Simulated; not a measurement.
`C=[CH][AlH][Cl]` + NH₃ → `[NH2][AlH][Cl]` + ethylene at 600 K and 1 bar (ligand exchange at the Al–C bond).

Gas-phase electronic energies from the program, PBE0-D4/def2-TZVP geometries. CCSD(T)/CBS adds triple-zeta CCSD(T) − MP2 to the extrapolated MP2 energy (def2 sets, frozen cores). This one scheme is used for every species. One conformer a species, not always the lowest.

```json
{"species": "`C=[CH][AlH][Cl]`", "CCSD(T)/CBS energy (Eh)": "-780.34819", "H − E (kJ/mol)": "181.9", "S (J/(mol·K))": "394.7"}
{"species": "NH₃", "CCSD(T)/CBS energy (Eh)": "-56.50880", "H − E (kJ/mol)": "112.4", "S (J/(mol·K))": "219.5"}
{"species": "`[NH2][AlH][Cl]`", "CCSD(T)/CBS energy (Eh)": "-758.40905", "H − E (kJ/mol)": "131.1", "S (J/(mol·K))": "353.8"}
{"species": "`C=C`", "CCSD(T)/CBS energy (Eh)": "-78.48111", "H − E (kJ/mol)": "161.6", "S (J/(mol·K))": "257.2"}
```

H − E and S are ideal-gas, rigid-rotor, harmonic terms from PBE0-D4/def2-TZVP, for one conformer and one mirror image of each species. 1 Eh = 2625.50 kJ/mol, R = 8.31446 J/(mol·K).

Question: By hand: ΔE, ΔH, ΔS and ΔG.

Answer: ΔE = (-758.40905) + (-78.48111) − (-780.34819) − (-56.50880) = -0.03317 Eh = -87.1 kJ/mol. Δ(H − E) = 131.1 + 161.6 − 181.9 − 112.4 = -1.6, so ΔH = -88.7 kJ/mol. ΔS = 353.8 + 257.2 − 394.7 − 219.5 = -3.2 J/(mol·K). ΔG = -88.7 − 600 × (-3.2)/1000 = -86.8 kJ/mol.

Question: By hand: the equilibrium constant, and the temperature at which ΔG would vanish if ΔH and ΔS stayed fixed.

Answer: log₁₀ K = −ΔG/(RT ln 10) = 7.6. ΔG = 0 at ΔH/ΔS = 27719 K, far beyond where these terms or the molecules hold.

The number of gas molecules stays the same, so ΔS is small and ΔH decides. A doubt of 5 kJ/mol in ΔE shifts log₁₀ K by 0.4 here. Other conformers and mirror images would add mixing entropy, several J/(mol·K) or more a flexible species. These are equilibria of isolated gas molecules and say nothing of rates. Largest T1 diagnostic: 0.011 (customary marks: 0.02 for closed shells, 0.045 for open ones).

Wall-clock times of runs on species here (4 to 8 atoms): PBE0-D4/def2-TZVP relaxation (4 runs), 2.4 to 74 s each; PBE0-D4/def2-TZVP vibrational analysis (4 runs), 7.5 s to 2.1 min each. They ran on 2 threads of AMD EPYC 7R13 (where recorded). Some hosts were shared, and the program was a development build.
